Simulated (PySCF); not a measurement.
Static response to an electric field

ZnMe(iPr), C4H10Zn (singlet state).
Geometry (PBE0-D3(BJ)/def2-SVP, Å), atoms numbered from 1 in this order:
```
atom  x, y, z in Å
Zn1   -0.332    0.001    1.108
C2    -0.311    0.034    3.058
H3    -0.790    0.947    3.451
H4     0.718    0.005    3.451
H5    -0.850   -0.830    3.480
C6    -0.355   -0.030   -0.862
C7     0.313   -1.282   -1.427
C8     0.252    1.241   -1.453
H9    -1.425   -0.059   -1.146
H10   -0.165   -2.211   -1.075
H11    1.380   -1.341   -1.151
H12    0.275   -1.298   -2.533
H13    0.213    1.234   -2.559
H14   -0.270    2.153   -1.120
H15    1.315    1.358   -1.179
```

Level: PBE0/def2-SVPD (PySCF), static field, nuclei fixed, core orbitals frozen in the response. The polarisability tensor in these axes (au):

```
x   63.88 -0.21 -4.17
y   -0.21 70.81  0.30
z   -4.17  0.30 98.00
```

**Question.** What are the eigenvalues, a third of the trace, and Δα (Δα² = ½Σ(αi − αj)² over the three pairs)?

**Answer.** Principal values 63.38, 70.81 and 98.51 au; mean 77.57 au = 11.49 Å³ = 12.79 × 10⁻⁴⁰ C²·m²/J; Δα = 32.07 au (41 % of the mean).

**Question.** What is the dipole moment?

**Answer.** 0.16 D at this geometry.

**Question.** How large is μ²/3kT at 350 K beside α?

**Answer.** In Gaussian units μ²/3kT = 0.18 Å³ against 11.49 Å³, a ratio of 0.02; the Debye molar polarisation (4π/3)N_A(α + μ²/3kT) is 29.4 cm³/mol, leaving out the vibrational part.

**Question.** Give the eigenvalues of the traceless quadrupole moment Θ = ½Σq(3rr − r²1), origin at the centre of nuclear charge.

**Answer.** -6.47, 2.67, 3.81 D·Å. The values depend on the origin, since the dipole doesn't vanish. The electronic extent ⟨r²⟩ about the same centre is 861 bohr², a root-mean-square distance of 1.94 Å for the 64 electrons.

**Question.** Directions of the eigenvectors, and the extent of the frame along each?

**Answer.** Largest value along (-0.12, 0.01, 0.99), where the nuclei span 6.11 Å; middle along (-0.02, 1.00, -0.01), 4.37 Å; least along (0.99, 0.02, 0.12), 2.75 Å. The response follows the extents in order.

Isolated species at its PBE0-D3(BJ)/def2-SVP geometry, gas phase.

Time and hardware: the TDDFT PBE0/def2-SVPD run behind this (15 atoms in its input) took 54 s of wall time on one thread of Arm Neoverse V1, with a peak memory of 0.91 GiB. The host was shared with other jobs.
